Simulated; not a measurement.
Reaction (formal loss of a carbene): `C[O][Ag-][P+](C)(C)C` → `[CH2]` (triplet) + `C[P+](C)(C)[Ag-][OH]`

Gas-phase electronic energies from the program, PBE0-D4/def2-TZVP geometries. CCSD(T)/CBS is the MP2 limit (def2-TZVPP, def2-QZVPP) plus CCSD(T) − MP2 in def2-TZVPP, frozen cores. This one scheme is used for every species. Triplets are unrestricted, without spin–orbit coupling. Elements past krypton have def2 core potentials. For Ag outer-core shells are correlated without core-valence functions, which leaves a few kJ/mol of doubt a bond. Each species was taken in one conformer, which may not be the lowest.

`C[O][Ag-][P+](C)(C)C`:

Cartesian coordinates in Å:
```
C -3.011 -0.922 -2.902
O -2.393 0.208 -2.400
Ag -0.982 0.185 -0.996
P 0.650 0.294 0.613
C 2.341 -0.059 0.043
C 0.825 1.905 1.440
C 0.438 -0.860 2.003
H -2.317 -1.628 -3.394
H -3.561 -1.505 -2.140
H -3.753 -0.637 -3.666
H 2.617 0.653 -0.737
H 3.059 0.008 0.865
H 2.377 -1.061 -0.387
H 1.616 1.879 2.194
H 1.059 2.671 0.698
H -0.119 2.173 1.916
H 0.421 -1.884 1.626
H -0.516 -0.665 2.494
H 1.248 -0.757 2.730
```

`[CH2]` (triplet):

```xyz
3

C     0.266    0.019   -0.070
H    -0.135    0.953    0.292
H    -0.131   -0.972   -0.222
```

`C[P+](C)(C)[Ag-][OH]`:

Cartesian coordinates in Å:
```
C 0.048 -1.779 -0.215
P -0.026 0.020 0.047
C -1.770 0.297 0.487
C 0.833 0.235 1.637
Ag 0.769 1.284 -1.693
O 1.422 2.465 -3.154
H -0.532 -2.041 -1.101
H -0.346 -2.321 0.648
H 1.083 -2.078 -0.388
H -1.912 1.342 0.766
H -2.077 -0.344 1.318
H -2.399 0.090 -0.380
H 0.763 1.279 1.948
H 0.400 -0.403 2.412
H 1.889 -0.010 1.514
H 1.856 1.965 -3.848
```

```json
{"species": "`C[O][Ag-][P+](C)(C)C`", "CCSD(T)/CBS(def2) energy (Eh)": "-722.50654"}
{"species": "`[CH2]` (triplet)", "CCSD(T)/CBS(def2) energy (Eh)": "-39.09499"}
{"species": "`C[P+](C)(C)[Ag-][OH]`", "CCSD(T)/CBS(def2) energy (Eh)": "-683.27100"}
```

(1) Work out ΔE.

Largest T1 diagnostic among the species: 0.016.

## Answers

(1) ΔE = (-39.09499) + (-683.27100) − (-722.50654) = 0.14055 Eh = +369.0 kJ/mol.

From BLYP to BHLYP (50 % exact exchange), in def2-TZVPP and without D4, ΔE moves by −6.2 kJ/mol. At CCSD(T), def2-SVP lies +5.8 kJ/mol from the extrapolated value and def2-TZVPP −5.0 kJ/mol.

Wall-clock times of runs on species here (3 to 19 atoms): CCSD(T)/def2-SVP single point (3 runs), 0.46 to 15 s each on 2 to 4 threads, plus one NVIDIA H100 GPU for 2 of the runs; PBE0-D4/def2-TZVPP single point (3 runs), 0.5 to 9.5 s each on 2 to 4 threads, plus one NVIDIA H100 GPU for 2 of the runs; PBE0-D4/def2-TZVP relaxation (3 runs), 2.4 to 29 s each on 2 to 4 threads, plus one NVIDIA H100 GPU for 2 of the runs; PBE0-D4/def2-TZVP vibrational analysis (2 runs), 1.9 s to 4 min each on 2 threads, plus one NVIDIA H100 GPU for one of the runs. The processor was AMD EPYC 7R13 (where recorded). Some hosts and some GPUs were shared, and the program was a development build.
